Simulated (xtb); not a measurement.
xtb input (GFN1-xTB):

```bash
xtb mol.xyz --gfn 1 --sp --chrg 0 --uhf 1
```
mol.xyz:
```
1

Ag     0.00000000     0.00000000     0.00000000
```

Output:

```
-----------------------------------------------------------
     |                   =====================                   |
     |                           x T B                           |
     |                   =====================                   |
     |                         S. Grimme                         |
     |          Mulliken Center for Theoretical Chemistry        |
     |                    University of Bonn                     |
      -----------------------------------------------------------

   xtb is free software: you can redistribute it and/or modify it under
   the terms of the GNU Lesser General Public License as published by
   the Free Software Foundation, either version 3 of the License, or
   (at your option) any later version.

   xtb is distributed in the hope that it will be useful,
   but WITHOUT ANY WARRANTY; without even the implied warranty of
   MERCHANTABILITY or FITNESS FOR A PARTICULAR PURPOSE.  See the
   GNU Lesser General Public License for more details.

   Cite this work as:
   * C. Bannwarth, E. Caldeweyher, S. Ehlert, A. Hansen, P. Pracht,
     J. Seibert, S. Spicher, S. Grimme, WIREs Comput. Mol. Sci., 2020, 11,
     e01493. DOI: 10.1002/wcms.1493

   for GFN2-xTB:
   * C. Bannwarth, S. Ehlert and S. Grimme., J. Chem. Theory Comput., 2019,
     15, 1652-1671. DOI: 10.1021/acs.jctc.8b01176
   for GFN1-xTB:
   * S. Grimme, C. Bannwarth, P. Shushkov, J. Chem. Theory Comput., 2017,
     13, 1989-2009. DOI: 10.1021/acs.jctc.7b00118
   for GFN0-xTB:
   * P. Pracht, E. Caldeweyher, S. Ehlert, S. Grimme, ChemRxiv, 2019, preprint.
     DOI: 10.26434/chemrxiv.8326202.v1
   for GFN-FF:
   * S. Spicher and S. Grimme, Angew. Chem. Int. Ed., 2020, 59, 15665-15673.
     DOI: 10.1002/anie.202004239

   for ALPB and GBSA implicit solvation:
   * S. Ehlert, M. Stahn, S. Spicher, S. Grimme, J. Chem. Theory Comput.,
     2021, 17, 4250-4261. DOI: 10.1021/acs.jctc.1c00471

   for ddCOSMO and CPCM-X implicit solvation:
   * M. Stahn, S. Ehlert, S. Grimme, J. Phys. Chem. A,
     2023, XX, XXXX-XXXX. DOI: 10.1021/acs.jpca.3c04382

   for DFT-D4:
   * E. Caldeweyher, C. Bannwarth and S. Grimme, J. Chem. Phys., 2017,
     147, 034112. DOI: 10.1063/1.4993215
   * E. Caldeweyher, S. Ehlert, A. Hansen, H. Neugebauer, S. Spicher,
     C. Bannwarth and S. Grimme, J. Chem. Phys., 2019, 150, 154122.
     DOI: 10.1063/1.5090222
   * E. Caldeweyher, J.-M. Mewes, S. Ehlert and S. Grimme, Phys. Chem. Chem. Phys.
     2020, 22, 8499-8512. DOI: 10.1039/D0CP00502A

   for sTDA-xTB:
   * S. Grimme and C. Bannwarth, J. Chem. Phys., 2016, 145, 054103.
     DOI: 10.1063/1.4959605

   in the mass-spec context:
   * V. Asgeirsson, C. Bauer and S. Grimme, Chem. Sci., 2017, 8, 4879.
[...]
  32     -3.7633757  0.000000E+00  0.135E-02    2.60       2.6  T
  33     -3.7633757  0.000000E+00  0.108E-02    2.60       2.6  T
  34     -3.7633757  0.000000E+00  0.863E-03    2.60       2.6  T
  35     -3.7633757  0.000000E+00  0.690E-03    2.60       2.6  T
  36     -3.7633757  0.000000E+00  0.552E-03    2.60       2.6  T
  37     -3.7633757  0.000000E+00  0.442E-03    2.60       2.6  T
  38     -3.7633757  0.000000E+00  0.353E-03    2.60       2.6  T
  39     -3.7633757  0.000000E+00  0.283E-03    2.60       2.6  T
  40     -3.7633757  0.000000E+00  0.226E-03    2.60       2.6  T
  41     -3.7633757  0.000000E+00  0.181E-03    2.60       2.6  T
  42     -3.7633757  0.000000E+00  0.145E-03    2.60       2.6  T
  43     -3.7633757  0.000000E+00  0.116E-03    2.60       2.6  T
  44     -3.7633757  0.000000E+00  0.926E-04    2.60       2.6  T
  45     -3.7633757  0.000000E+00  0.741E-04    2.60       2.6  T
  46     -3.7633757  0.000000E+00  0.593E-04    2.60       2.6  T
  47     -3.7633757  0.000000E+00  0.474E-04    2.60       2.6  T
  48     -3.7633757  0.000000E+00  0.379E-04    2.60       2.6  T
  49     -3.7633757  0.000000E+00  0.304E-04    2.60       2.6  T
  50     -3.7633757  0.000000E+00  0.243E-04    2.60       2.6  T
  51     -3.7633757  0.000000E+00  0.194E-04    2.60       2.6  T
  52     -3.7633757  0.000000E+00  0.155E-04    2.60       2.6  T

   *** convergence criteria satisfied after 52 iterations ***

         #    Occupation            Energy/Eh            Energy/eV
      -------------------------------------------------------------
         1        2.0000           -0.3877424             -10.5510
         2        2.0000           -0.3877424             -10.5510
         3        2.0000           -0.3877424             -10.5510
         4        2.0000           -0.3877424             -10.5510
         5        2.0000           -0.3877424             -10.5510
         6        1.0000           -0.2480533              -6.7499 (HOMO)
         7                         -0.1523668              -4.1461 (LUMO)
         8                         -0.1523668              -4.1461
         9                         -0.1523668              -4.1461
      -------------------------------------------------------------
                  HL-Gap            0.0956865 Eh            2.6038 eV
             Fermi-level           -0.2590539 Eh           -7.0492 eV

 SCC (total)                   0 d,  0 h,  0 min,  0.007 sec
 SCC setup                      ...        0 min,  0.000 sec (  2.161%)
 Dispersion                     ...        0 min,  0.000 sec (  0.465%)
 classical contributions        ...        0 min,  0.000 sec (  0.090%)
 integral evaluation            ...        0 min,  0.001 sec (  7.851%)
 iterations                     ...        0 min,  0.006 sec ( 86.908%)
 molecular gradient             ...        0 min,  0.000 sec (  0.638%)
 printout                       ...        0 min,  0.000 sec (  1.665%)

         :::::::::::::::::::::::::::::::::::::::::::::::::::::
         ::                     SUMMARY                     ::
         :::::::::::::::::::::::::::::::::::::::::::::::::::::
Note: The following floating-point exceptions are signalling: IEEE_DENORMAL
normal termination of xtb
         :: total energy              -3.763375682677 Eh    ::
         :: gradient norm              0.000000000000 Eh/a0 ::
         :: HOMO-LUMO gap              2.603762606394 eV    ::
         ::.................................................::
         :: SCC energy                -3.763375682677 Eh    ::
         :: -> electrostatic           0.002788031948 Eh    ::
         :: repulsion energy           0.000000000000 Eh    ::
         :: dispersion energy          0.000000000000 Eh    ::
         :: halogen bond corr.         0.000000000000 Eh    ::
         :: add. restraining           0.000000000000 Eh    ::
         :: total charge              -0.000000000000 e     ::
         :::::::::::::::::::::::::::::::::::::::::::::::::::::

           -------------------------------------------------
          |                Property Printout                |
           -------------------------------------------------

    * Orbital Energies and Occupations

         #    Occupation            Energy/Eh            Energy/eV
      -------------------------------------------------------------
         1        2.0000           -0.3877424             -10.5510
         2        2.0000           -0.3877424             -10.5510
         3        2.0000           -0.3877424             -10.5510
         4        2.0000           -0.3877424             -10.5510
         5        2.0000           -0.3877424             -10.5510
         6        1.0000           -0.2480533              -6.7499 (HOMO)
         7                         -0.1523668              -4.1461 (LUMO)
         8                         -0.1523668              -4.1461
         9                         -0.1523668              -4.1461
      -------------------------------------------------------------
                  HL-Gap            0.0956865 Eh            2.6038 eV
             Fermi-level           -0.2590539 Eh           -7.0492 eV

  Mulliken/CM5 charges         n(s)   n(p)   n(d)
     1Ag    0.00000  0.00000   1.000  0.000 10.000

Wiberg/Mayer (AO) data.
largest (>0.10) Wiberg bond orders for each atom

 ---------------------------------------------------------------------------
     #   Z sym  total        # sym  WBO       # sym  WBO       # sym  WBO
 ---------------------------------------------------------------------------
     1  47 Ag   0.000
 ---------------------------------------------------------------------------

 dipole moment from electron density (au)
     X       Y       Z
   0.0000   0.0000   0.0000  total (Debye):    0.000

           -------------------------------------------------
          | TOTAL ENERGY               -3.763375682677 Eh   |
          | GRADIENT NORM               0.000000000000 Eh/α |
          | HOMO-LUMO GAP               2.603762606394 eV   |
           -------------------------------------------------

------------------------------------------------------------------------
------------------------------------------------------------------------
 total:
 SCF:
```
